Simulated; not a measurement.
All-electron atom: No4+ in [Xe] 4f14 5d10 5f12 6p6 6d2 (not the ground configuration).

All-electron calculation, Dirac Kohn-Sham, PW91, spin-unpolarised, spherical densities, finite nucleus; open shells fill j = l - 1/2 first; Fermi nuclear charge, rms radius 5.9 fm (estimated from 0.836 A^(1/3) + 0.57 fm). Program: a radial shooting solver on a logarithmic mesh with Libxc functionals.

Energy parts (eV):
| part | energy |
|---|---|
| total | -1000115.54 |
| kinetic | 1306136.94 |
| electron-nucleus | -2652386.05 |
| Hartree | 362014.84 |
| exchange-correlation | -15881.26 |

Orbitals (lengths in bohr, moments of r in powers of bohr; r(max) is where P^2 peaks):
orbital,occ.,eigenvalue (eV),<1/r>,<r^4>,r(max),<r^2>
1s1/2,2,-149537.7,149.4,1.108e-07,0.006636,0.0001930
2s1/2,2,-29137.22,38.79,0.00001418,0.04114,0.002789
2p1/2,2,-28252.63,38.92,7.778e-06,0.02830,0.001866
2p3/2,4,-21765.13,25.71,0.00001798,0.03864,0.003019
3s1/2,2,-7628.594,13.91,0.0005041,0.1170,0.01816
3p1/2,2,-7211.464,13.85,0.0004170,0.1074,0.01609
3p3/2,4,-5676.938,10.34,0.0007647,0.1276,0.02209
3d3/2,4,-5020.801,10.24,0.0004707,0.09729,0.01635
3d5/2,6,-4730.712,9.622,0.0005550,0.1025,0.01792
4s1/2,2,-2095.010,5.964,0.009740,0.2591,0.08251
4p1/2,2,-1898.555,5.864,0.009623,0.2540,0.08108
4p3/2,4,-1478.250,4.663,0.01640,0.2920,0.1064
4d3/2,4,-1168.712,4.492,0.01622,0.2784,0.1030
4d5/2,6,-1094.992,4.272,0.01862,0.2888,0.1106
4f5/2,6,-687.0962,4.039,0.01688,0.2400,0.09898
4f7/2,8,-666.3747,3.956,0.01802,0.2444,0.1024
5s1/2,2,-528.8768,2.719,0.1551,0.5249,0.3336
5p1/2,2,-446.3812,2.610,0.1768,0.5342,0.3533
5p3/2,4,-335.4070,2.148,0.3044,0.6090,0.4632
5d3/2,4,-214.4944,1.933,0.4516,0.6414,0.5509
5d5/2,6,-198.0714,1.845,0.5265,0.6643,0.5943
6s1/2,0,-116.7384,1.165,3.259,1.082,1.519
6p1/2,2,-90.4269,1.056,4.728,1.158,1.810
6p3/2,4,-70.4041,0.8687,8.923,1.351,2.486
5f5/2,6,-62.9322,1.393,1.990,0.7654,1.047
5f7/2,6,-60.2379,1.357,2.211,0.7805,1.100
6d3/2,2,-40.0482,0.6582,26.89,1.675,4.203
6d5/2,0,-38.2290,0.6286,31.58,1.748,4.563
7p1/2,0,-30.2654,0.4380,123.4,2.715,9.451
7p3/2,0,-26.4354,0.3843,195.4,3.141,11.99

The highest occupied level is 6d3/2 at -40.048 eV. The configuration is held as typed, so some empty levels lie below it. The electron density at the nucleus is 1.449e+07 e/bohr^3. The density falls to 0.001 e/bohr^3 at r = 3.44 bohr. Summed over all electrons, <r^2> = 47.44 bohr^2, which gives a Langevin (diamagnetic) susceptibility term of -37.6 x 10^-6 cm^3/mol.

Time and hardware: the calculation behind this needed 0.28 s of wall time on one thread (processor not recorded).
